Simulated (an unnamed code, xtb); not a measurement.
PBE against PBE0 for H6S2Si2, multiplicity 1. Each level is taken at its own relaxed geometries (xtb for GFN2-xTB; the unnamed code for the rest; where no basis is named, def2-TZVP; DFT functionals carry a dispersion term only where D3 is named).

The structure compared is the lowest at PBE0 among those that both levels reach and that pass the checks made (modes over 15 cm⁻¹, clear bonding, no singlet with degenerate open orbitals and, where defined, T1 under 0.022 for singlets or 0.03 for open shells and <S²> within 0.1 of the pure value). Its geometry at PBE:

```xyz
10

S      0.5922    -0.0545     1.4753
Si    -1.1941    -0.7703     0.5238
S     -2.0135     0.5478    -0.9644
Si     1.7558     0.3652    -0.2951
H     -0.9492    -2.0273    -0.2421
H     -2.1438    -1.0050     1.6507
H     -2.1818     1.5818    -0.1046
H      3.1821     0.3273     0.1445
H      1.4416     1.7131    -0.8518
H      1.5105    -0.6781    -1.3364
```
Charge 0, spin multiplicity 1.

```
quantity                                                   GFN2-xTB    PBE        PBE0
---------------------------------------------------------  --------  -----  ----------
[SiH3][SiH](S)S (Cs) above [SiH3]S[SiH2]S (C1) (kcal/mol)      29.1   11.8  (withheld)
[SiH3][SiH2]SS (C1) above [SiH3]S[SiH2]S (C1) (kcal/mol)       35.3   35.0  (withheld)
[SiH3]SS[SiH3] (C2) above [SiH3]S[SiH2]S (C1) (kcal/mol)        6.5   24.0  (withheld)
S[SiH2][SiH2]S (C1) above [SiH3]S[SiH2]S (C1) (kcal/mol)          -   14.0  (withheld)
mean Si–H bond (Å)                                            1.453  1.493  (withheld)
mean S–H bond (Å)                                             1.325  1.355  (withheld)
mean S–Si bond (Å)                                            2.150  2.152  (withheld)
highest mode (cm⁻¹)                                            2464   2611  (withheld)
harmonic zero-point energy (kcal/mol)                         32.55  33.09       34.25
```

### Question
Estimate the withheld PBE0 values from the levels shown.

### Answer

- [SiH3][SiH](S)S (Cs) above [SiH3]S[SiH2]S (C1) (kcal/mol), PBE0: 13.2
- [SiH3][SiH2]SS (C1) above [SiH3]S[SiH2]S (C1) (kcal/mol), PBE0: 37.4
- [SiH3]SS[SiH3] (C2) above [SiH3]S[SiH2]S (C1) (kcal/mol), PBE0: 25.6
- S[SiH2][SiH2]S (C1) above [SiH3]S[SiH2]S (C1) (kcal/mol), PBE0: 15.0
- mean Si–H bond (Å), PBE0: 1.483
- mean S–H bond (Å), PBE0: 1.344
- mean S–Si bond (Å), PBE0: 2.137
- highest mode (cm⁻¹), PBE0: 2706

PBE − PBE0: [SiH3][SiH](S)S (Cs) above [SiH3]S[SiH2]S (C1) (kcal/mol) -1.4; [SiH3][SiH2]SS (C1) above [SiH3]S[SiH2]S (C1) (kcal/mol) -2.5; [SiH3]SS[SiH3] (C2) above [SiH3]S[SiH2]S (C1) (kcal/mol) -1.6; S[SiH2][SiH2]S (C1) above [SiH3]S[SiH2]S (C1) (kcal/mol) -1.0; mean Si–H bond (Å) +0.010; mean S–H bond (Å) +0.011; mean S–Si bond (Å) +0.015; highest mode (cm⁻¹) -95; harmonic zero-point energy (kcal/mol) -1.16.

A dash: that level gave no like point that passes the checks.

Energy differences are electronic, without zero-point terms. The ab initio and DFT runs are restricted. Only some starts were tried; other isomers or loose complexes may lie lower. Modes are matched by rank, not by symmetry. 

PBE0 is itself an approximate functional, so these are differences between two approximations. Differences are taken before rounding.
Bonds are judged by distance (1.2 times the sum of covalent radii, 1.32 for bridging hydrogen, 1.5 where pieces are held stiffly; atoms across a flat four-ring of two O, N, S or halogen bridges, and doubly bridged s-block atoms, are not joined).
